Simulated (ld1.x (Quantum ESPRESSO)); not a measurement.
**U TM: all-electron and pseudo phase curves**

```json
{
 "Element": "uranium (U)",
 "Generator": "ld1.x (Quantum ESPRESSO) 7.5",
 "Type": "norm-conserving Troullier–Martins (Kleinman–Bylander form)",
 "Functional": "PW91",
 "Relativity": "fully relativistic",
 "Frozen core": "[Xe] 4f14 5d10",
 "Valence charge": "14",
 "Reference configuration": "5f2 6s2 6p6 6d2 7s2 7p0",
 "Partial waves": "6p (bound): rc 1.65 bohr; 6d (bound): rc 2.65 bohr; 5f (bound): rc 1.64 bohr; 6s (bound): rc 1.35 bohr",
 "Local potential": "the s channel",
 "Core correction": "Bessel-smoothed model core, default radius (core density twice the valence density)"
}
```

Open shells are filled in proportion to 2j + 1 (rel_dist='average').

Occupied shells without a wave of their own: 7s. They enter only through the test configuration that unscreens the potential, and ld1.x also counts them in the model core charge.

The phase is arctan(r·u′/u) with u = r·R(r), unwrapped; energies in Ry, scanned from -6 to 5 Ry. A pole is an energy at which the radial function vanishes at the test radius. The pseudo phase is shifted by a multiple of π to meet the all-electron one at the reference energy, and phase errors are pseudo minus all-electron; the curves can meet again beyond the range given. Levels narrower than the energy grid can be missing from the lists of poles.

```
channel  radius (bohr)  reference energy (Ry)  poles, all-electron  poles, pseudo  unbroken range about the reference energy with phases within 0.05 rad  phase error 1 Ry above the reference energy (rad)
      s           2.88                  -3.71          -3.62, 3.00    -3.62, 2.71                                                             below -0.3                                             -0.000
   p1/2           2.88                  -2.38          -2.19, 4.18    -2.19, 4.02                                                              below 0.8                                             -0.001
   p3/2           2.88                  -1.69                -1.31    -1.32, 4.74                                                              below 1.1                                             -0.002
   d3/2           2.88                  -0.26                 0.88           0.86                                                              below 2.6                                             -0.004
   d5/2           2.88                  -0.21                 1.05           1.02                                                              below 2.6                                             -0.004
   f5/2           2.88                  -0.50          -0.38, 4.26    -0.38, 4.44                                                              below 1.6                                             +0.003
   f7/2           2.88                  -0.43          -0.30, 4.33    -0.30, 4.50                                                              below 1.6                                             +0.003
```

An occupied level of the Bessel-basis test differs from the generator's by 0.84 Ry, so cutoffs and ghosts were not judged. ld1.x takes every shell without a wave as core, so the model core holds the 7s electrons as well and exchange and correlation see them twice. This cancels in the reference configuration, but the file is broken for other ones, and its errors say nothing about a proper core correction.

Phases in the f7/2 channel:

```
E (Ry)  all-electron  pseudo
 -6.00         1.433   1.433
 -5.74         1.431   1.431
 -5.48         1.427   1.427
 -5.22         1.424   1.424
 -4.96         1.421   1.421
 -4.70         1.417   1.417
 -4.44         1.412   1.412
 -4.18         1.408   1.408
 -3.92         1.403   1.403
 -3.66         1.397   1.397
 -3.40         1.391   1.391
 -3.14         1.385   1.385
 -2.88         1.377   1.377
 -2.62         1.368   1.368
 -2.36         1.358   1.358
 -2.10         1.345   1.345
 -1.84         1.330   1.330
 -1.58         1.310   1.311
 -1.32         1.282   1.283
 -1.06         1.237   1.237
 -0.80         1.130   1.131
 -0.54         0.273   0.274
 -0.28        -1.592  -1.592
 -0.02        -1.754  -1.753
  0.24        -1.830  -1.829
  0.50        -1.896  -1.893
  0.76        -1.972  -1.968
  1.02        -2.077  -2.070
  1.28        -2.247  -2.231
  1.54        -2.558  -2.520
  1.80        -3.125  -3.049
  2.06        -3.760  -3.687
  2.32        -4.144  -4.097
  2.58        -4.345  -4.314
  2.84        -4.463  -4.440
  3.10        -4.539  -4.520
  3.36        -4.593  -4.576
  3.62        -4.633  -4.619
  3.88        -4.666  -4.652
  4.14        -4.694  -4.680
  4.40        -4.719  -4.704
  4.66        -4.742  -4.725
  4.92        -4.763  -4.745
```

Timing: the calculation behind this needed 15 s (wall time) on one thread (processor not recorded).
